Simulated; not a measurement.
Neutral moscovium, 115 electrons, occupied as [Rn] 5f14 6d10 7s2 7p3 (a chosen configuration; the ground configuration is not known). Method: Dirac Kohn-Sham, PBE, spin-unpolarised, spherical densities, finite nucleus; open shells are shared between the two j in proportion to 2j + 1; Fermi nuclear charge, rms radius 6.1 fm (estimated from 0.836 A^(1/3) + 0.57 fm); computed with a radial shooting solver on a logarithmic mesh with Libxc functionals.

Radial electron density D(r) = 4 pi r^2 rho(r):

r (bohr)   D(r) (e/bohr)
0.0006063          54.12
0.0008349          74.75
0.001159           101.2
0.001609           132.2
0.002216           164.6
0.003076           194.7
0.004236           213.7
0.00588            215.4
0.008162           199.1
0.01124            180.4
0.0156             183.5
0.02166            215.0
0.02983            234.2
0.04141            209.1
0.05749            199.6
0.07917            237.1
0.1099             208.9
0.1513             168.9
0.2101             188.4
0.2916             117.2
0.4016             79.33
0.5575             73.54
0.774              41.43
1.066              23.57
1.48               12.78
2.054              5.573
2.829              2.062
3.927             0.6974
5.407             0.2021
7.507            0.03335
10.42           0.002238

D(r) has 5 maxima, at r = 0.00513, 0.0291, 0.0858, 0.202, 0.464 bohr, and minima at 0.0129, 0.0514, 0.148, 0.392 bohr, inside which lie 2.30, 10.45, 30.38, 63.54 electrons.

Time and hardware: the calculation behind this took 0.32 s of wall time on one thread (processor not recorded).
